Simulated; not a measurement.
# Cost against result

The pair of K⁺ (SMILES [K+], atom 1) and C3H3N (SMILES C=CC#N, atoms 2–8), both closed shells, in one local arrangement (a lower one may exist), relaxed at PBE0-D4/def2-TZVP:

```xyz
8
angstrom
K -0.0490 0.7272 -4.4494
C -0.2213 -0.7368 1.4374
C 0.2185 0.3207 0.7598
C 0.1281 0.3937 -0.6547
N 0.0654 0.4744 -1.8019
H -0.6685 -1.5903 0.9426
H -0.1401 -0.7670 2.5166
H 0.6671 1.1783 1.2496
```

Interaction energies are counterpoise-corrected; the time is that of the whole pair.

Computed with an electronic-structure code (basis: as named in each row); correlated methods freeze the cores. The outer core shell of Li, Na, Mg and K is correlated. The def2 sets are not built for correlating such inner shells, so the correlated values are less sure here. B3LYP uses VWN-RPA correlation. Extrapolation: Hartree–Fock as exp(−7.88 √X), correlation as X^−2.97.

Times are rough, for one single point on 4 threads of a shared host (Arm Neoverse V1).

The estimate by CCSD(T) at an estimated basis limit (MP2 extrapolated from triple and quadruple zeta, plus CCSD(T) − MP2 in triple zeta) is -1.047 eV.

```csv
method,basis,time (s),interaction energy (eV),method less estimate
HF,STO-3G,under 1,-0.974,0.074
PBE-D4,STO-3G,under 1,-1.106,-0.059
SPW92,def2-SVP,under 1,-1.154,-0.107
PBE-D4,def2-SVP,under 1,-1.065,-0.018
PBE0-D4,def2-SVP,under 1,-1.079,-0.031
B3LYP-D4,6-31G,under 1,-1.185,-0.137
PBE-D4,def2-TZVPPD,2,-1.071,-0.023
revPBE-D4,def2-TZVPPD,2,-1.028,0.019
BLYP-D4,def2-TZVPPD,2,-1.070,-0.023
PBE0-D4,def2-TZVPPD,3,-1.079,-0.032
HSE06-D4,def2-TZVPPD,3,-1.079,-0.032
CCSD(T),def2-SVP,3,-0.968,0.080
B3LYP-D4,def2-TZVPPD,3,-1.090,-0.042
wB97M-V,def2-SVP,4,-1.065,-0.018
r2SCAN-D4,def2-TZVPPD,4,-1.056,-0.008
B2PLYP,def2-TZVPPD,6,-1.040,0.008
wB97X-V,def2-TZVPPD,8,-1.065,-0.018
wB97M-V,def2-TZVPPD,9,-1.063,-0.015
B97M-V,def2-TZVPPD,10,-1.064,-0.017
MP2,def2-QZVPPD,19,-1.036,0.011
CCSD(T),def2-TZVPPD,92,-1.001,0.047
```

No T1 diagnostic of these runs exceeds 0.014. The restricted Hartree–Fock reference is unstable towards an unrestricted one at one or more of these structures.
